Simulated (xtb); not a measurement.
NP, charge +2, triplet, geometry from GFN2-xTB of the parent state (a state made from the parent by changing its charge; the spin is typed, not shown lowest); GFN0-xTB (xtb).

The xtb input:
```
$ xtb mol.xyz --gfn 0 --chrg 2 --uhf 2 --json

# file mol.xyz
2

N     -0.00000000    -0.00000000    -1.04207804
P      0.00000000     0.00000000     0.48630309
```

Output, abridged:

```
   ID    Z sym.   atoms
    1    7 N      1
    2   15 P      2

           -------------------------------------------------
          |                Calculation Setup                |
           -------------------------------------------------

           -------------------------------------------------
          |                 G F N 0 - x T B                 |
           -------------------------------------------------

          ...................................................
          :                      SETUP                      :
          :.................................................:
          :  # basis functions                  14          :
          :  # atomic orbitals                  13          :
          :  # shells                            5          :
          :  # electrons                         8          :
          :  electronic temp.          300.0000000     K    :
          :  accuracy                    1.0000000          :
          :  -> integral cutoff          0.2500000E+02      :
          :  -> integral neglect         0.1000000E-07      :
          ...................................................

         :::::::::::::::::::::::::::::::::::::::::::::::::::::
         ::                     SUMMARY                     ::
         :::::::::::::::::::::::::::::::::::::::::::::::::::::
         :: total energy              -0.784996303901 Eh    ::
         :: gradient norm              0.093638321093 Eh/a0 ::
         :: HOMO-LUMO gap              3.203765744338 eV    ::
         ::.................................................::
         :: H0 energy                 -4.481786522857 Eh    ::
         :: repulsion energy           0.041599083247 Eh    ::
         :: electrostat energy         3.655308105824 Eh    ::
         :: -> Gsolv                   0.000000000000 Eh    ::
         ::    -> Gsasa                0.000000000000 Eh    ::
         ::    -> Gshift               0.000000000000 Eh    ::
         :: dispersion energy         -0.000116970115 Eh    ::
         :: short-range corr.          0.000000000000 Eh    ::
         :: add. restraining           0.000000000000 Eh    ::
         :: total charge               2.000000000000 e     ::
         :::::::::::::::::::::::::::::::::::::::::::::::::::::

           -------------------------------------------------
          |                Property Printout                |
           -------------------------------------------------

    * Orbital Energies and Occupations

         #    Occupation            Energy/Eh            Energy/eV
      -------------------------------------------------------------
         1        2.0000           -0.7943811             -21.6162
         2        2.0000           -0.5626968             -15.3118
         3        1.5000           -0.4459069             -12.1337
         4        1.5000           -0.4459069             -12.1337
         5        1.0000           -0.4285930             -11.6626 (HOMO)
         6                         -0.3108567              -8.4588 (LUMO)
         7                         -0.3108567              -8.4588
         8                         -0.1807908              -4.9196
         9                         -0.0516810              -1.4063
        10                         -0.0516810              -1.4063
        11                          0.0506077               1.3771
        12                          0.0506077               1.3771
        13                          0.9924505              27.0060
      -------------------------------------------------------------
                  HL-Gap            0.1177362 Eh            3.2038 eV
             Fermi-level            0.0000000 Eh            0.0000 eV

     #   Z          covCN         q      C6AA      α(0)
     1   7 N        0.861     1.334     7.394     3.951
     2  15 P        0.861     0.666   158.594    23.338

 Mol. C6AA /au·bohr⁶  :        232.352386
 Mol. C8AA /au·bohr⁸  :      11269.244591
 Mol. α(0) /au        :         27.289192

Wiberg/Mayer (AO) data.
largest (>0.10) Wiberg bond orders for each atom

 ---------------------------------------------------------------------------
     #   Z sym  total        # sym  WBO       # sym  WBO       # sym  WBO
 ---------------------------------------------------------------------------
     1   7 N    2.020 --     2 P    2.020
     2  15 P    2.020 --     1 N    2.020
 ---------------------------------------------------------------------------

Topologies differ in total number of bonds
Writing topology from bond orders to xtbtopo.mol

 dipole moment from electron density (au)
     X       Y       Z
   0.0000  -0.0000   1.5842  total (Debye):    4.027

           -------------------------------------------------
          | TOTAL ENERGY               -0.784996303901 Eh   |
          | GRADIENT NORM               0.093638321093 Eh/α |
          | HOMO-LUMO GAP               3.203765744338 eV   |
           -------------------------------------------------

normal termination of xtb
```
